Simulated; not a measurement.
A nudged elastic band was laid between two geometries of AsH$_{4}$Si (6 atoms, charge -1, multiplicity 1).

Computed with RKS BLYP-D4/def2-TZVP.

| Property | Result |
| --- | --- |
| movable images | 5 |
| climbing image | yes |
| spring | 5.0 eV/Å² |
| optimiser | quadratic models (default) |
| start path | through a guess of the saddle point |
| force threshold | 0.03 eV/Å |
| iteration limit | 60 |
| end points | relaxed |

Image 0:

```xyz
6
Properties=species:S:1:pos:R:3
Si 0.012 -1.245 0.457
As -0.030 1.134 -0.419
H 1.090 -1.608 -0.602
H -1.145 -1.619 -0.510
H 1.133 1.658 0.467
H -1.060 1.679 0.608
```

Image 6:

```xyz
6
Properties=species:S:1:pos:R:3
Si 0.263 -0.418 0.029
As -0.521 1.456 -1.086
H 1.162 -1.203 -0.901
H -0.708 -1.485 0.521
H 1.130 -0.264 1.272
H -1.325 1.915 0.164
```

Problem. Which bonds break or form, and what moves?

Solution. Bonds broken: As2–H5. Bonds formed: Si1–H5.

Problem. What energy profile does the band end with?

Solution. The run converged. The highest image is number 3 of 0 to 6, 120.0 kJ/mol above the first end and 168.9 kJ/mol above the last; the last end lies 48.9 kJ/mol below the first. A vibrational analysis at the climbing image gives one clearly imaginary mode, 811i cm⁻¹: a first-order saddle point. The orbitals stay closed-shell, which can raise the energy where a bond breaks towards radicals; this wasn't checked here. Limits of this set-up: an anion without diffuse functions, the dipole of an ion depends on the origin.

```
image  path coordinate (Å)  energy (kJ/mol)  As2–H5 (Å)  Si1–H5 (Å)
    0                 0.00              0.0        1.55        3.11
    1                 0.55             15.3        1.54        2.66
    2                 1.10             65.9        1.59        2.07
    3                 1.65            120.0        1.99        1.60
    4                 2.23             39.9        2.55        1.49
    5                 2.82            -40.8        3.11        1.51
    6                 3.40            -48.9        3.35        1.52
```

Problem. What is the geometry of the highest image?

Solution. 
```xyz
6
Properties=species:S:1:pos:R:3:forces:R:3
Si 0.153 -0.830 0.245 0.00 0.00 0.01
As -0.112 1.430 -0.770 0.00 -0.01 0.00
H 1.215 -1.336 -0.702 0.00 0.00 0.00
H -1.051 -1.746 -0.036 0.00 0.00 0.00
H 0.725 0.558 0.809 0.00 0.00 0.00
H -0.931 1.924 0.455 0.00 0.00 0.00
```

Problem. What are the harmonic wavenumbers there?

Solution. 811i, 251, 371, 492, 563, 722, 843, 958, 1542, 1825, 1980, 2032 cm⁻¹.

The run took 40 s on 2 threads of Intel(R) Xeon(R) 6975P-C (Granite Rapids), with other jobs on the host, peak memory 0.18 GiB.
